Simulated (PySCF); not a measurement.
# Electric field gradients of SMILES CO[SiH2]I, CH$_{5}$IOSi

Molfile (atoms numbered from 1):
```
CH5IOSi
     RDKit          3D

  9  8  0  0  0  0  0  0  0  0999 V2000
   -1.4057    0.0076    0.4191 C   0  0  0  0  0  0  0  0  0  0  0  0
   -0.1664   -0.5740    0.1673 O   0  0  0  0  0  0  0  0  0  0  0  0
    1.2226    0.1320   -0.2335 Si  0  0  0  0  0  4  0  0  0  0  0  0
    2.6790   -1.8204   -0.4220 I   0  0  0  0  0  0  0  0  0  0  0  0
   -2.1066   -0.7911    0.6614 H   0  0  0  0  0  0  0  0  0  0  0  0
   -1.3459    0.7014    1.2609 H   0  0  0  0  0  0  0  0  0  0  0  0
   -1.7673    0.5486   -0.4586 H   0  0  0  0  0  0  0  0  0  0  0  0
    1.7375    1.0011    0.8136 H   0  0  0  0  0  0  0  0  0  0  0  0
    1.1664    0.8008   -1.5245 H   0  0  0  0  0  0  0  0  0  0  0  0
  1  2  1  0
  2  3  1  0
  3  4  1  0
  1  5  1  0
  1  6  1  0
  1  7  1  0
  3  8  1  0
  3  9  1  0
M  END
```

[PySCF 2.14 with density-fitted X2C routines: field gradients with picture change; PBE/pcSseg-1 (x2c-TZVPall-2c with s functions decontracted on I), spin–orbit X2C-1e with SNSO screening, no solvent, Gaussian nuclear model, structure from GFN2-xTB] The geometry comes from tight binding; its bonds to heavy atoms can be off by up to a tenth of an ångström.

Quadrupole moments (barn): 127I -0.696, 17O -0.02558.

(1) Give Vzz, the asymmetry η and eQq/h.

(2) What do the heavy atoms' gradients become without picture change?

Answers

(1) 
| nucleus | atoms | Vzz (au) | η | eQq/h (MHz) |
| --- | --- | --- | --- | --- |
| 127I | I4 | 7.688 | 0.06 | -1257.2 |
| 17O | O2 | 1.729 | 0.39 | -10.39 |

(2) 
```json
{"atoms": "I4", "with picture change": "7.688", "without": "8.354"}
```

Vzz in au. Without picture change the untransformed operator acts on decoupled orbitals, whose amplitude near the nucleus is too large.

Run time: the PySCF run behind this (9 atoms in its input) needed 31 s of wall time on one thread of Intel Xeon 6975P-C, with a peak memory of 0.83 GiB. The host was shared with other jobs.
